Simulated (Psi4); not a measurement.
C3H7O (SMILES C[C](C)O), doublet, geometry from GFN2-xTB. Base run: R2SCAN/6-31G* in Psi4.

The Psi4 input:
```
memory 2 GB

molecule mol {
0 2
  O     0.006033    1.399451    0.105213
  C    -0.010526    0.017375    0.172694
  H     0.916916    1.708660    0.146016
  C    -1.341028   -0.598369   -0.069271
  C     1.245830   -0.727813   -0.109824
  H    -1.499287   -0.833974   -1.129629
  H     1.488778   -0.745192   -1.182505
  H    -2.119394    0.093631    0.240890
  H     2.093956   -0.279398    0.411106
  H    -1.439535   -1.527007    0.491629
  H     1.144644   -1.759483    0.219189
}

set basis 6-31g*
set reference uks

energy('r2scan')
print_variables()
```

Variants of this job, named by their change:

```
change                                            ΔE vs base (mEh)  point group used  SCF cycles
------------------------------------------------  ----------------  ----------------  ----------
base                                                         0.000                c1          10
jitter_ang = 0.002                                           0.118                c1          10
molecule keys = symmetry c1                                  0.000                c1          10
molecule keys = symmetry c1, no_reorient, no_com             0.000                c1          10
molecule keys = no_reorient                                  0.000                c1          10
```

Open shells are given as the SCF converged; they aren't shown to be the lowest states, and a large step between rows can be another state.
